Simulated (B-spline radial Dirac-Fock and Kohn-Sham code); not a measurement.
# Core and valence levels of U³⁺

System: the U³⁺ ion, configuration [Rn] 5f3; nuclear rms radius 5.8571 fm (A = 238).

Calculated with a radial B-spline solver, using relaxed Dirac-Fock hole states (ΔSCF) with Breit and QED corrections and a finite nucleus. Electron correlation is not included. Energies are counted from the vacuum level.

All terms are in eV, carry their sign (relaxation lowers the binding energy) and add up to the binding energy; ⟨r⟩ is the mean radius of the orbital in the initial state.

```tsv
subshell	−ε (Koopmans)	relaxation	Gaunt	retardation	self-energy	vacuum polarisation	binding energy	⟨r⟩ (bohr)
K (1s)	116462.5	-104.17	-531.10	51.31	-341.24	85.14	115622.4	0.014
L1 (2s)	21958.5	-62.25	-64.43	4.99	-55.74	13.40	21794.5	0.057
L2 (2p1/2)	21148.7	-68.07	-108.81	10.42	-4.84	1.56	20978.9	0.046
L3 (2p3/2)	17317.2	-62.00	-68.98	16.41	-5.09	-0.40	17197.1	0.056
M1 (3s)	5644.3	-35.11	-12.66	0.97	-13.09	3.13	5587.6	0.147
M2 (3p1/2)	5276.9	-36.71	-21.48	1.68	-1.46	0.40	5219.3	0.138
M3 (3p3/2)	4385.0	-33.36	-13.12	3.30	-1.34	-0.12	4340.3	0.157
M4 (3d3/2)	3805.2	-37.07	-9.55	0.93	0.84	-0.14	3760.3	0.135
M5 (3d5/2)	3625.7	-35.97	-6.67	1.01	0.39	-0.13	3584.3	0.141
N1 (4s)	1500.5	-16.08	-2.85	0.21	-3.47	0.84	1479.2	0.320
N2 (4p1/2)	1333.8	-16.24	-4.96	0.37	-0.31	0.10	1312.7	0.318
N3 (4p3/2)	1098.3	-14.48	-2.70	0.78	-0.29	-0.04	1081.6	0.353
N4 (4d3/2)	831.4	-14.75	-1.50	0.12	0.26	-0.04	815.5	0.351
N5 (4d5/2)	787.8	-14.23	-0.82	0.14	0.15	-0.04	773.0	0.361
N6 (4f5/2)	436.1	-15.02	0.15	-0.10	0.23	-0.03	421.3	0.351
N7 (4f7/2)	424.9	-14.74	0.46	-0.10	0.18	-0.03	410.6	0.357
O1 (5s)	365.0	-6.23	-0.58	0.03	-0.84	0.20	357.6	0.672
O2 (5p1/2)	297.9	-5.94	-1.00	0.06	-0.04	0.02	291.0	0.700
O3 (5p3/2)	242.5	-5.10	-0.47	0.16	-0.04	-0.02	237.0	0.775
O4 (5d3/2)	140.7	-4.35	-0.13	0.00	0.07	-0.01	136.3	0.870
O5 (5d5/2)	132.3	-4.10	-0.01	0.01	0.05	-0.01	128.2	0.898
O6,7 (5f)	31.30	-1.72	0.12	-0.02	0.03	-0.01	29.71	1.408
P1 (6s)	80.24	-1.15	-0.10	0.00	-0.17	0.04	78.87	1.493
P2 (6p1/2)	58.47	-0.99	-0.16	0.01	0.00	0.00	57.32	1.642
P3 (6p3/2)	48.47	-0.69	-0.06	0.02	0.00	0.00	47.73	1.848
```

For the deepest level, K (1s), the Breit terms make up -0.415 % of the binding energy, QED -0.221 % and orbital relaxation -0.090 %.

Spin-orbit splittings: 2p 3781.8 eV, 3p 879.0 eV, 3d 176.0 eV, 4p 231.1 eV, 4d 42.50 eV, 4f 10.67 eV, 5p 53.92 eV, 5d 8.06 eV.

Going to the tabulated ground configuration of the next ion removes an electron from O6,7 (5f), computed at 29.71 eV. NIST lists 36.7 ± 1 eV as the ionisation energy of this species (measured), +6.99 eV from the computed value. Where a p, d or f shell is open in either ion the computed value averages over both j values and all terms, while the table refers to the lowest levels; that difference holds spin-orbit splitting (largest in heavy or highly charged ions), term energies where several electrons share open shells, and correlation, and it can reach 10 % or more.
